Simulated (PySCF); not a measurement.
Ranking problems on computed properties.

Each SMILES stands for a single optimised conformer of the isolated species, non-relativistic unless stated. Electronic properties by PySCF.

The conformers computed, where there is a choice (atom-mapped SMILES and torsion angles):
- `[CH:1]#[C:2][C:3]([C:4]#[N:5])([C:6]#[N:7])[C:8]([F:9])([F:10])[F:11]`: C2–C3–C8–F9 60°
- `[CH2:1]=[CH:2]/[CH:3]=[CH:4]/[CH:5]=[CH2:6]`: C1–C2–C3–C4 180°, C3–C4–C5–C6 180°
- `[CH2:1]=[C:2]=[CH:3][CH:4]([CH3:5])[CH3:6]`: C2–C3–C4–C5 119°
- `[O:1]=[CH:2][O:3][CH2:4][n:5]1[cH:6][cH:7][cH:8][n:9]1`: O1–C2–O3–C4 -1°, C2–O3–C4–N5 -87°, O3–C4–N5–C6 81°

Question: Rank by dipole moment, highest first (PBE0/def2-SVPD at GFN2-xTB geometries).
A. `C#CC(C#N)(C#N)C(F)(F)F`
B. `CC#CC1CC1`
C. `C#C[C@@H]1C[C@@H]1C`
D. `C=C=CC(C)C`
E. `C=C/C=C/C=C`
F. `C[Si@@H]1[SiH2][SiH2][Si@H]1F`
G. `C=CC#CCC`

Answer: A (3.59 D), F (2.19 D), C (0.99 D), G (0.67 D), D (0.46 D), B (0.18 D), E (0.00 D).

Question: Rank by HOMO–LUMO gap, lowest first (PBE0/def2-SVPD at GFN2-xTB geometries).
A. `C=C/C=C/C=C`
B. `C[Si@@H]1[SiH2][SiH2][Si@H]1F`
C. `C=C=CC(C)C`
D. `C=CC#CCC`
E. `N#CC(C(F)(F)F)(C#N)C#C`
F. `C#C[C@@H]1C[C@@H]1C`

Answer: A (4.85 eV), B (5.37 eV), D (6.08 eV), C (7.61 eV), F (7.91 eV), E (8.32 eV).

Give the two extremes of that set in kcal/mol.

`C=C/C=C/C=C`: 112 kcal/mol; `C#CC(C#N)(C#N)C(F)(F)F`: 192 kcal/mol.

Question: Rank by smallest rotational constant, highest first (GFN2-xTB).
A. `C#CC(C#N)(C#N)C(F)(F)F`
B. `C=C=CC(C)C`
C. `C[Si@@H]1[SiH2][SiH2][Si@H]1F`
D. `O=COCN1C=CC=N1`

Answer: B (1.658 GHz), A (1.070 GHz), D (0.975 GHz), C (0.874 GHz).

Question: Rank by lowest singlet excitation, highest first (TDDFT PBE0/def2-SVPD at GFN2-xTB geometries).
A. `C#C[C@@H]1C[C@@H]1C`
B. `C[Si@@H]1[SiH2][SiH2][Si@H]1F`
C. `C=CC#CCC`
D. `C=C=CC(C)C`
E. `C#CC(C#N)(C#N)C(F)(F)F`

Answer: E (6.49 eV), A (6.27 eV), D (5.79 eV), C (5.16 eV), B (3.99 eV).

Question: Rank by static isotropic polarisability, highest first (PBE0/def2-SVPD at GFN2-xTB geometries).
A. `C=C/C=C/C=C`
B. `C#C[C@@H]1C[C@@H]1C`
C. `C#CC(C#N)(C#N)C(F)(F)F`
D. `C[Si@@H]1[SiH2][SiH2][Si@H]1F`
E. `CC#CC1CC1`
F. `C=CC#CCC`

Answer: D (128.4 au), A (91.4 au), F (76.8 au), C (74.0 au), E (70.4 au), B (67.5 au).

By how much do the two ends of that ranking differ?

By 60.9 au, between `C[Si@@H]1[SiH2][SiH2][Si@H]1F` and `C#C[C@@H]1C[C@@H]1C`.

Question: Rank by lowest triplet excitation (Tamm–Dancoff), highest first (TDA PBE0/def2-SVPD at GFN2-xTB geometries).
A. `C=C/C=C/C=C`
B. `C=CC#CCC`
C. `C#CC(C#N)(C#N)C(F)(F)F`
D. `C=C=CC(C)C`
E. `C[Si@@H]1[SiH2][SiH2][Si@H]1F`

Answer: C (5.26 eV), D (4.61 eV), E (3.59 eV), B (3.39 eV), A (2.49 eV).

Time and hardware: 8 timed runs behind this (inputs of 12 to 16 atoms) needed 18 s to 2.1 min of wall time each (median 41 s), on one thread of various AMD EPYC, Arm Neoverse and Intel Xeon processors (where recorded). Some hosts were shared, so the times are rough.
